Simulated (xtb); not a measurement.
Species: CH₄Al, SMILES `[CH3][AlH-]` (charge -1, multiplicity 3).

### Question
Give a relaxed geometry from xtb with GFN2-xTB.

### Answer
This is not unique; one that fits is the end point of this relaxation (other conformers can exist; outside a Z-matrix the atoms follow the SMILES, hydrogens last).
Bonded distances (Å): C1–Al2 2.074, C1–H3 1.098, C1–H4 1.097, C1–H5 1.098, Al2–H6 1.528. Angles (°): Al2–C1–H3 113.0, Al2–C1–H4 113.2, Al2–C1–H5 112.7, H3–C1–H4 105.8, H3–C1–H5 105.7, H4–C1–H5 105.8, C1–Al2–H6 108.5.
